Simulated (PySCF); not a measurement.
PySCF input file for C5H5FO, SMILES O=C[C@]1(F)C=CC1, PBE/def2-TZVP. Coordinates come from a r2SCAN-D4/def2-SVP optimisation. The structure was generated by enumeration; whether it is a known compound was not checked. The values are those of a single conformer.

```python
import numpy as np
from pyscf import gto, scf, dft, lo
from pyscf.data import radii
from pyscf.prop.polarizability import rks as pol

mol = gto.M(
    atom='''
    O    -1.31055704    0.02354204    1.69097215
    C    -1.34992617   -0.10679212    0.49577195
    C    -0.14203235    0.02341910   -0.42458092
    F    -0.62039925    0.25985825   -1.69831725
    C     0.87047813   -1.09213118   -0.26463835
    C     1.77734844   -0.27571639    0.30366606
    C     0.97151510    0.98747849    0.09341426
    H    -2.29605533   -0.35055296   -0.06184218
    H     0.80596296   -2.16671151   -0.45615529
    H     2.74171213   -0.45183557    0.79032436
    H     0.72058541    1.58759761    0.98332838
    H     1.33154554    1.63689470   -0.72037512
    ''',
    basis='def2-TZVP',
    charge=0,
    spin=0,
    max_memory=1600,
    verbose=4,
)
mf = dft.RKS(mol, xc='pbe').density_fit(auxbasis='def2-universal-jkfit')
mf.grids.level = 3
mf.conv_tol = 1e-10
mf.max_cycle = 100
mf.kernel()
mf.analyze()

# [left out here: the lines that compute and print the populations, bond orders, multipoles, ESP charges and polarizability]
```

It prints:

```
[...]
MO #223 energy= 6.20686825845757   occ= 0
MO #224 energy= 6.24990281745212   occ= 0
MO #225 energy= 6.31032228077883   occ= 0
MO #226 energy= 6.64950520215529   occ= 0
MO #227 energy= 6.7375482764587    occ= 0
MO #228 energy= 6.74547482984438   occ= 0
MO #229 energy= 6.77995198654972   occ= 0
MO #230 energy= 6.8538865583861    occ= 0
MO #231 energy= 6.86262781366535   occ= 0
MO #232 energy= 6.91830128595922   occ= 0
MO #233 energy= 7.11552298837816   occ= 0
MO #234 energy= 7.17428970126915   occ= 0
MO #235 energy= 7.17861035498927   occ= 0
MO #236 energy= 8.24931908662611   occ= 0
MO #237 energy= 8.26457901839486   occ= 0
MO #238 energy= 8.6400582402611    occ= 0
MO #239 energy= 8.73557730204118   occ= 0
MO #240 energy= 8.84170204785707   occ= 0
MO #241 energy= 21.8409047743531   occ= 0
MO #242 energy= 22.1417062467011   occ= 0
MO #243 energy= 22.3150400798946   occ= 0
MO #244 energy= 22.3832347953369   occ= 0
MO #245 energy= 22.4778292213502   occ= 0
MO #246 energy= 43.407513465247    occ= 0
MO #247 energy= 56.8646733583127   occ= 0
 ** Mulliken pop on meta-lowdin orthogonal AOs  **
 ** Mulliken pop  **
pop of  0 O 1s            1.99993
pop of  0 O 2s            1.68366
pop of  0 O 3s            0.00902
pop of  0 O 4s            0.00055
pop of  0 O 5s            0.00005
pop of  0 O 2px           1.81326
pop of  0 O 2py           1.32160
pop of  0 O 2pz           1.49259
pop of  0 O 3px           0.00673
pop of  0 O 3py           0.00146
pop of  0 O 3pz           0.00196
pop of  0 O 4px           0.00019
pop of  0 O 4py           0.00003
pop of  0 O 4pz           0.00015
pop of  0 O 3dxy          0.00006
pop of  0 O 3dyz          0.00313
pop of  0 O 3dz^2         0.00892
pop of  0 O 3dxz          0.00232
pop of  0 O 3dx2-y2       0.00008
pop of  0 O 4dxy          0.00001
pop of  0 O 4dyz          0.00007
pop of  0 O 4dz^2         0.00062
pop of  0 O 4dxz          0.00010
pop of  0 O 4dx2-y2       0.00001
pop of  0 O 4f-3          0.00000
pop of  0 O 4f-2          0.00001
pop of  0 O 4f-1          0.00018
pop of  0 O 4f+0          0.00076
pop of  0 O 4f+1          0.00014
pop of  0 O 4f+2          0.00001
pop of  0 O 4f+3          0.00001
pop of  1 C 1s            1.99986
pop of  1 C 2s            0.99794
pop of  1 C 3s            0.00835
pop of  1 C 4s            0.00093
pop of  1 C 5s            0.00019
pop of  1 C 2px           1.04769
pop of  1 C 2py           0.75889
pop of  1 C 2pz           0.89526
pop of  1 C 3px           0.00588
pop of  1 C 3py           0.00225
pop of  1 C 3pz           0.01758
pop of  1 C 4px           0.00056
pop of  1 C 4py           0.00027
pop of  1 C 4pz           0.00133
pop of  1 C 3dxy          0.00078
pop of  1 C 3dyz          0.00208
pop of  1 C 3dz^2         0.00209
pop of  1 C 3dxz          0.00497
pop of  1 C 3dx2-y2       0.00118
pop of  1 C 4dxy          0.00011
pop of  1 C 4dyz          0.00032
pop of  1 C 4dz^2         0.00060
pop of  1 C 4dxz          0.00050
pop of  1 C 4dx2-y2       0.00020
pop of  1 C 4f-3          0.00021
pop of  1 C 4f-2          0.00014
pop of  1 C 4f-1          0.00045
pop of  1 C 4f+0          0.00151
pop of  1 C 4f+1          0.00046
pop of  1 C 4f+2          0.00057
pop of  1 C 4f+3          0.00024
pop of  2 C 1s            1.99986
pop of  2 C 2s            0.97383
pop of  2 C 3s            0.00484
pop of  2 C 4s            0.00076
pop of  2 C 5s            0.00010
pop of  2 C 2px           0.96314
pop of  2 C 2py           1.02465
pop of  2 C 2pz           0.74286
pop of  2 C 3px           0.00509
pop of  2 C 3py           0.00397
pop of  2 C 3pz           0.00786
pop of  2 C 4px           0.00037
pop of  2 C 4py           0.00013
pop of  2 C 4pz           0.00075
pop of  2 C 3dxy          0.00117
pop of  2 C 3dyz          0.00318
pop of  2 C 3dz^2         0.00267
pop of  2 C 3dxz          0.00340
pop of  2 C 3dx2-y2       0.00115
pop of  2 C 4dxy          0.00026
pop of  2 C 4dyz          0.00011
pop of  2 C 4dz^2         0.00074
pop of  2 C 4dxz          0.00033
pop of  2 C 4dx2-y2       0.00032
pop of  2 C 4f-3          0.00012
pop of  2 C 4f-2          0.00020
pop of  2 C 4f-1          0.00016
pop of  2 C 4f+0          0.00058
pop of  2 C 4f+1          0.00053
pop of  2 C 4f+2          0.00030
pop of  2 C 4f+3          0.00034
pop of  3 F 1s            1.99995
pop of  3 F 2s            1.85044
pop of  3 F 3s            0.00426
pop of  3 F 4s            0.00050
pop of  3 F 5s            0.00003
pop of  3 F 2px           1.90145
pop of  3 F 2py           1.93508
pop of  3 F 2pz           1.59132
pop of  3 F 3px           0.00355
pop of  3 F 3py           0.00279
pop of  3 F 3pz           0.00143
pop of  3 F 4px           0.00010
pop of  3 F 4py           0.00009
pop of  3 F 4pz           0.00013
pop of  3 F 3dxy          0.00019
pop of  3 F 3dyz          0.00119
pop of  3 F 3dz^2         0.00257
pop of  3 F 3dxz          0.00168
pop of  3 F 3dx2-y2       0.00019
pop of  3 F 4dxy          0.00002
pop of  3 F 4dyz          0.00012
pop of  3 F 4dz^2         0.00028
pop of  3 F 4dxz          0.00017
pop of  3 F 4dx2-y2       0.00003
pop of  3 F 4f-3          0.00000
pop of  3 F 4f-2          0.00002
pop of  3 F 4f-1          0.00005
pop of  3 F 4f+0          0.00009
pop of  3 F 4f+1          0.00009
pop of  3 F 4f+2          0.00002
pop of  3 F 4f+3          0.00000
pop of  4 C 1s            1.99985
pop of  4 C 2s            1.02078
pop of  4 C 3s            0.00349
pop of  4 C 4s            0.00069
pop of  4 C 5s            0.00009
pop of  4 C 2px           1.00056
pop of  4 C 2py           1.06415
pop of  4 C 2pz           1.03291
pop of  4 C 3px           0.00471
pop of  4 C 3py           0.00340
pop of  4 C 3pz           0.00403
pop of  4 C 4px           0.00070
pop of  4 C 4py           0.00066
pop of  4 C 4pz           0.00057
pop of  4 C 3dxy          0.00142
pop of  4 C 3dyz          0.00124
pop of  4 C 3dz^2         0.00176
pop of  4 C 3dxz          0.00084
pop of  4 C 3dx2-y2       0.00091
pop of  4 C 4dxy          0.00015
pop of  4 C 4dyz          0.00014
pop of  4 C 4dz^2         0.00015
pop of  4 C 4dxz          0.00031
pop of  4 C 4dx2-y2       0.00043
pop of  4 C 4f-3          0.00068
pop of  4 C 4f-2          0.00035
pop of  4 C 4f-1          0.00062
pop of  4 C 4f+0          0.00043
pop of  4 C 4f+1          0.00016
pop of  4 C 4f+2          0.00031
pop of  4 C 4f+3          0.00011
pop of  5 C 1s            1.99985
pop of  5 C 2s            1.01790
pop of  5 C 3s            0.00348
pop of  5 C 4s            0.00050
pop of  5 C 5s            0.00007
pop of  5 C 2px           1.04230
pop of  5 C 2py           1.01982
pop of  5 C 2pz           0.97816
pop of  5 C 3px           0.00353
pop of  5 C 3py           0.00448
pop of  5 C 3pz           0.00324
pop of  5 C 4px           0.00068
pop of  5 C 4py           0.00048
pop of  5 C 4pz           0.00065
pop of  5 C 3dxy          0.00143
pop of  5 C 3dyz          0.00064
pop of  5 C 3dz^2         0.00151
pop of  5 C 3dxz          0.00182
pop of  5 C 3dx2-y2       0.00058
pop of  5 C 4dxy          0.00012
pop of  5 C 4dyz          0.00012
pop of  5 C 4dz^2         0.00016
pop of  5 C 4dxz          0.00015
pop of  5 C 4dx2-y2       0.00043
pop of  5 C 4f-3          0.00012
pop of  5 C 4f-2          0.00027
pop of  5 C 4f-1          0.00012
pop of  5 C 4f+0          0.00061
pop of  5 C 4f+1          0.00035
pop of  5 C 4f+2          0.00058
pop of  5 C 4f+3          0.00043
pop of  6 C 1s            1.99985
pop of  6 C 2s            1.03053
pop of  6 C 3s            0.00253
pop of  6 C 4s            0.00119
pop of  6 C 5s            0.00008
pop of  6 C 2px           1.01384
pop of  6 C 2py           1.02660
pop of  6 C 2pz           1.12737
pop of  6 C 3px           0.00291
pop of  6 C 3py           0.00409
pop of  6 C 3pz           0.00294
pop of  6 C 4px           0.00052
pop of  6 C 4py           0.00040
pop of  6 C 4pz           0.00066
pop of  6 C 3dxy          0.00117
pop of  6 C 3dyz          0.00131
pop of  6 C 3dz^2         0.00149
pop of  6 C 3dxz          0.00090
pop of  6 C 3dx2-y2       0.00084
pop of  6 C 4dxy          0.00016
pop of  6 C 4dyz          0.00034
pop of  6 C 4dz^2         0.00024
pop of  6 C 4dxz          0.00037
pop of  6 C 4dx2-y2       0.00019
pop of  6 C 4f-3          0.00016
pop of  6 C 4f-2          0.00060
pop of  6 C 4f-1          0.00085
pop of  6 C 4f+0          0.00006
pop of  6 C 4f+1          0.00007
pop of  6 C 4f+2          0.00022
pop of  6 C 4f+3          0.00015
pop of  7 H 1s            0.90743
pop of  7 H 2s            0.00679
pop of  7 H 3s            0.00347
pop of  7 H 2px           0.00100
pop of  7 H 2py           0.00006
pop of  7 H 2pz           0.00035
pop of  8 H 1s            0.86228
pop of  8 H 2s            0.00511
pop of  8 H 3s            0.00299
pop of  8 H 2px           0.00006
pop of  8 H 2py           0.00078
pop of  8 H 2pz           0.00015
pop of  9 H 1s            0.86287
pop of  9 H 2s            0.00518
pop of  9 H 3s            0.00295
pop of  9 H 2px           0.00064
pop of  9 H 2py           0.00009
pop of  9 H 2pz           0.00026
pop of  10 H 1s           0.86505
pop of  10 H 2s           0.00472
pop of  10 H 3s           0.00280
pop of  10 H 2px          0.00013
pop of  10 H 2py          0.00025
pop of  10 H 2pz          0.00049
pop of  11 H 1s           0.85943
pop of  11 H 2s           0.00466
pop of  11 H 3s           0.00271
pop of  11 H 2px          0.00020
pop of  11 H 2py          0.00030
pop of  11 H 2pz          0.00038
 [note: PySCF takes these on meta-Lowdin orbitals]
 ** Mulliken atomic charges  **
charge of    0O =     -0.34762
charge of    1C =      0.24660
charge of    2C =      0.25623
charge of    3F =     -0.29782
charge of    4C =     -0.14657
charge of    5C =     -0.08462
charge of    6C =     -0.22263
charge of    7H =      0.08089
charge of    8H =      0.12864
charge of    9H =      0.12802
charge of   10H =      0.12657
charge of   11H =      0.13231
Dipole moment(X, Y, Z, Debye):  1.41437, -0.36489, -0.60631
Mulliken charges [-0.2097 -0.0016  0.367  -0.1929 -0.196  -0.147  -0.1656  0.0767  0.1221
  0.1213  0.1165  0.1092] spin [0. 0. 0. 0. 0. 0. 0. 0. 0. 0. 0. 0.]
lowdin charges [ 0.1594 -0.2612 -0.3531  0.1557 -0.0947 -0.1004 -0.1714  0.1175  0.133
  0.1305  0.1395  0.1453] spin [0. 0. 0. 0. 0. 0. 0. 0. 0. 0. 0. 0.]
meta_lowdin charges [-0.3476  0.2466  0.2562 -0.2978 -0.1466 -0.0846 -0.2226  0.0809  0.1286
  0.128   0.1266  0.1323] spin [0. 0. 0. 0. 0. 0. 0. 0. 0. 0. 0. 0.]
IAO charges [-0.3557  0.2346  0.2524 -0.3065 -0.1724 -0.1111 -0.2796  0.1064  0.1573
  0.1569  0.1557  0.1619] spin [0. 0. 0. 0. 0. 0. 0. 0. 0. 0. 0. 0.]
bond order O1-C2: Mayer 2.179, Wiberg (Lowdin) 2.786
bond order O1-C3: Mayer -0.065, Wiberg (Lowdin) 0.182
bond order C2-C3: Mayer 0.871, Wiberg (Lowdin) 1.126
bond order C2-F4: Mayer 0.002, Wiberg (Lowdin) 0.123
bond order C3-F4: Mayer 1.080, Wiberg (Lowdin) 1.626
bond order C2-C5: Mayer 0.026, Wiberg (Lowdin) 0.145
bond order C3-C5: Mayer 0.967, Wiberg (Lowdin) 1.102
bond order C3-C6: Mayer 0.035, Wiberg (Lowdin) 0.417
bond order C5-C6: Mayer 1.788, Wiberg (Lowdin) 1.940
bond order C2-C7: Mayer 0.031, Wiberg (Lowdin) 0.127
bond order C3-C7: Mayer 0.992, Wiberg (Lowdin) 1.040
bond order C5-C7: Mayer 0.020, Wiberg (Lowdin) 0.382
bond order C6-C7: Mayer 1.058, Wiberg (Lowdin) 1.189
bond order C2-H8: Mayer 0.935, Wiberg (Lowdin) 0.856
bond order C5-H9: Mayer 0.956, Wiberg (Lowdin) 0.867
bond order C6-H10: Mayer 0.950, Wiberg (Lowdin) 0.872
bond order C7-H11: Mayer 0.901, Wiberg (Lowdin) 0.857
bond order C7-H12: Mayer 0.904, Wiberg (Lowdin) 0.845
dipole / D [ 1.4144 -0.3649 -0.6063] traceless quadrupole (Buckingham) / D A [[  4.7379   0.9666   4.3146]
 [  0.9666   5.5799   1.0296]
 [  4.3146   1.0296 -10.3178]]
ESP charges [-0.3727  0.2641  0.4483 -0.2818 -0.3139 -0.0425 -0.3084  0.0346  0.1744
  0.1339  0.1254  0.1386]
Isotropic polarizability 59.7608794091
Polarizability anisotropy 13.4138390626
 [note: both in bohr^3; this anisotropy uses only the diagonal of the tensor in the input axes. The off-diagonal elements (2.39, 2.98, 3.03) are left out, so the true, rotation-invariant anisotropy is larger]
```

The run converged.
